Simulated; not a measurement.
Q: All-electron atom: Po LXII in [Ar] 3d5. All-electron calculation, scalar-relativistic Kohn-Sham, PBEsol, spin-polarised, spherical densities, finite nucleus; open shells are filled with parallel spins first (spin-orbit coupling, left out, can overturn this in heavy ions); Fermi nuclear charge, rms radius 5.5628 fm. Program: a radial shooting solver on a logarithmic mesh with Libxc functionals. Some entries of the table are withheld. Estimate them.

orbital  occ.  eigenvalue (hartree)  r(max) (bohr)  <r^2> (bohr^2)
1s up       1             -3582.165       0.009484       0.0003357
1s down     1             -3582.144       0.009484       0.0003357
2s up       1             -772.7780        0.05516        0.005028
2s down     1             -771.7307        0.05512        0.005019
2p up       3             -682.6813        0.04610             (1)
2p down     3             -681.8142        0.04606             (2)
3s up       1             -289.8796         0.1520         0.02991
3s down     1             -288.6602         0.1522         0.03002
3p up       3             -263.8250         0.1515         0.03041
3p down     3             -262.6131         0.1517         0.03054
3d up       5             -241.2153            (3)         0.02428
3d down     0             -239.6859            (4)         0.02443

A: 
(1) 2p up <r^2> (bohr^2): 0.004303
(2) 2p down <r^2> (bohr^2): 0.004292
(3) 3d up r(max) (bohr): 0.1217
(4) 3d down r(max) (bohr): 0.1220

Cost: the calculation behind this took 0.13 s of wall time on one thread (processor not recorded).
